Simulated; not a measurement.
Ionisation ladder of einsteinium, from Es44+ to Es65+. Each ion is in the ground configuration listed by NIST, and IE = E(next ion) - E(this ion). Calculated with a radial shooting solver on a logarithmic mesh with Libxc functionals: non-relativistic Kohn-Sham, LDA (Slater exchange, Perdew-Wang correlation), spin-unpolarised, spherical densities, point nucleus; relativity is left out, which matters for an element this heavy.

| species | configuration | E (hartree) | IE, Delta-SCF (eV) | -e(HOMO) (eV) | HOMO | <r> HOMO (bohr) | IE, NIST (eV) | kind | error (eV) |
|---|---|---|---|---|---|---|---|---|---|
| Es44+ | [Kr] 4d10 4f9 | -29408.4099 | 2242.7 | 2203.3 | 4f | 0.281 | 2130 | theory | +112.7 |
| Es45+ | [Kr] 4d10 4f8 | -29325.9905 | 2322.3 | 2282.4 | 4f | 0.279 | 2220 | theory | +102.3 |
| Es46+ | [Kr] 4d10 4f7 | -29240.6463 | 2402.9 | 2362.5 | 4f | 0.276 | 2300 | theory | +102.9 |
| Es47+ | [Kr] 4d10 4f6 | -29152.3405 | 2484.5 | 2443.5 | 4f | 0.274 | 2410 | theory | +74.5 |
| Es48+ | [Kr] 4d10 4f5 | -29061.0366 | 2567.1 | 2525.6 | 4f | 0.272 | 2490 | theory | +77.1 |
| Es49+ | [Kr] 4d10 4f4 | -28966.6986 | 2650.6 | 2608.7 | 4f | 0.270 | 2580 | theory | +70.6 |
| Es50+ | [Kr] 4d10 4f3 | -28869.2904 | 2735.1 | 2692.7 | 4f | 0.268 | 2680 | theory | +55.1 |
| Es51+ | [Kr] 4d10 4f2 | -28768.7764 | 2820.6 | 2777.7 | 4f | 0.266 | 2760 | theory | +60.6 |
| Es52+ | [Kr] 4d10 4f1 | -28665.1214 | 2907.0 | 2863.7 | 4f | 0.264 | 2850 | theory | +57.0 |
| Es53+ | [Kr] 4d10 | -28558.2903 | 3307.1 | 3267.7 | 4d | 0.290 | 3294 | theory | +13.1 |
| Es54+ | [Kr] 4d9 | -28436.7570 | 3386.3 | 3346.6 | 4d | 0.289 | 3370 | theory | +16.3 |
| Es55+ | [Kr] 4d8 | -28312.3118 | 3466.1 | 3426.1 | 4d | 0.287 | 3449 | theory | +17.1 |
| Es56+ | [Kr] 4d7 | -28184.9342 | 3546.5 | 3506.2 | 4d | 0.286 | 3535 | theory | +11.5 |
| Es57+ | [Kr] 4d6 | -28054.6042 | 3627.3 | 3586.8 | 4d | 0.284 | 3616 | theory | +11.3 |
| Es58+ | [Kr] 4d5 | -27921.3019 | 3708.8 | 3668.0 | 4d | 0.283 | 3694 | theory | +14.8 |
| Es59+ | [Kr] 4d4 | -27785.0077 | 3790.7 | 3749.6 | 4d | 0.282 | 3866 | theory | -75.3 |
| Es60+ | [Kr] 4d3 | -27645.7025 | 3873.1 | 3831.8 | 4d | 0.280 | 3947 | theory | -73.9 |
| Es61+ | [Kr] 4d2 | -27503.3673 | 3956.1 | 3914.5 | 4d | 0.279 | 4038 | theory | -81.9 |
| Es62+ | [Kr] 4d1 | -27357.9839 | 4039.5 | 3997.7 | 4d | 0.278 | 4120 | theory | -80.5 |
| Es63+ | [Kr] | -27209.5344 | 4352.7 | 4312.8 | 4p | 0.291 | 4456 | theory | -103.3 |
| Es64+ | [Ar] 3d10 4s2 4p5 | -27049.5747 | 4432.7 | 4392.6 | 4p | 0.290 | 4537 | theory | -104.3 |
| Es65+ | [Ar] 3d10 4s2 4p4 | -26886.6778 | 4512.8 | 4472.7 | 4p | 0.289 | 4620 | theory | -107.2 |

Reference values: NIST Atomic Spectra Database (exp. = measured, semi-emp. = semi-empirical, theory = theoretical value adopted there). The ionisation energy per charge of the ion left behind rises most, in proportion, at Es53+ ([Kr] 4d10), from 54.849 to 61.242 eV. Relativity is left out here, which matters for elements this heavy. Spin polarisation and multiplet splitting are left out, so open shells lie too high by an amount that depends on their filling.

Beside tabulated values, note that spin-unpolarised runs miss the spin-polarisation part of the exchange energy of open shells.

Timing: 23 timed runs behind this needed 0.06 to 0.08 s of wall time each (median 0.07 s), on one thread (processor not recorded).
